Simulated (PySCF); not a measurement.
**Variants of one PySCF input: AsS**

Base input, run as `OMP_NUM_THREADS=1 python input.py` with PySCF 2.14:

```python
from pyscf import gto, dft

mol = gto.M(
    atom='As 0 0 0; S 0 0 2.268',
    basis='cc-pvdz-dk',
    charge=0,
    spin=1,
    verbose=4,
)
mf = dft.ROKS(mol, xc='r2scan')
mf = mf.sfx2c1e()
mf = mf.density_fit(auxbasis='def2-universal-jkfit')
mf.kernel()
mf.dip_moment()
print('orbital energies (hartree):', mf.mo_energy[..., max(0, mol.nelec[1]-3):mol.nelec[0]+3].round(4))
```

Base result: E(SCF) = -2659.893383 Eh, 11 cycles, μz(SCF) = -1.93 D. The bond length is a typed value, not an optimised one. No search for the lowest solution was made.

It ran on Intel Xeon 6975P-C (1 thread, shared host) in 5.9 s, peak memory 0.2 GiB.

Each row names what differs from the base; energies in brackets are changes from the base.

```tsv
change	result	wall time (s)
charge: 0 → 2	not converged: SCF after 50 cycles	18
smearing width (hartree): none → 0.01 [unsound on purpose] [smearing does not keep the typed spin]	E(SCF) = -2659.883084 Eh (+0.2803 eV), 12 cycles, μz(SCF) = -1.75 D	4
basis set: cc-pvdz-dk → minao; spin-free X2C: on → off	E(SCF) = -2633.999762 Eh, 15 cycles, μz(SCF) = -1.58 D	4.8
functional: r2scan → 0.5*hf+0.5*b88,lyp	E(SCF) = -2659.894353 Eh, 11 cycles, μz(SCF) = -2.40 D	3.6
geometry: bond 2.268 → bond 2.109	E(SCF) = -2659.910663 Eh (-0.4702 eV), 10 cycles, μz(SCF) = -1.55 D	4.1
basis set: cc-pvdz-dk → 3-21g; spin-free X2C: on → off	E(SCF) = -2621.141582 Eh, 9 cycles, μz(SCF) = -2.34 D	3.3
electric field along z (a.u.): none → 0.2 [unsound on purpose] [may be another electronic state]	E(SCF) = -2661.203357 Eh (-35.6462 eV), μz(SCF) = 34.15 D	15
integration grid: default → 2	E(SCF) = -2659.893163 Eh (+0.0060 eV), 11 cycles, μz(SCF) = -1.93 D	3.8
functional: r2scan → wb97xd3x [unsound on purpose]	stops with KeyError ("LibXCFunctional: name 'WB97XD3X' not found.")	0.55
functional: r2scan → pbe1 [unsound on purpose]	stops with KeyError ("LibXCFunctional: name 'PBE1' not found.")	0.49
damping: none → 0.8	stops with NotImplementedError (ROHF Fock-damping) during the SCF	1.2
functional: r2scan → hf,lyp	E(SCF) = -2659.749904 Eh, 13 cycles, μz(SCF) = -3.12 D	3.9
integration grid: default → (50, 194)	E(SCF) = -2659.895291 Eh (-0.0519 eV), μz(SCF) = -1.93 D	7.7
geometry: bond 2.268 → bond 1.996	E(SCF) = -2659.912601 Eh (-0.5229 eV), 10 cycles, μz(SCF) = -1.24 D	4.7
PCM solvent, dielectric constant: none → 20.5	E(SCF) = -2659.897797 Eh (-0.1201 eV), 11 cycles, μz(SCF) = -3.25 D	6.4
functional: r2scan → bp86	not converged: SCF after 50 cycles	16
level shift (hartree): none → 0.1	E(SCF) = -2659.893383 Eh (+0.0000 eV), 16 cycles, μz(SCF) = -1.93 D	7.1
point-group symmetry: off → on [may be another electronic state]	not converged: SCF after 50 cycles	18
spin (2S): 1 → 5	not converged: SCF after 50 cycles	17
```

**Question.** Order these changes by how far they move the SCF energy from the base, largest first: (1) PCM solvent, dielectric constant: none → 20.5; (2) geometry: bond 2.268 → bond 1.996; (3) geometry: bond 2.268 → bond 2.109; (4) integration grid: default → (50, 194).

**Answer.** (2) -0.5229 eV, (3) -0.4702 eV, (1) -0.1201 eV, (4) -0.0519 eV.
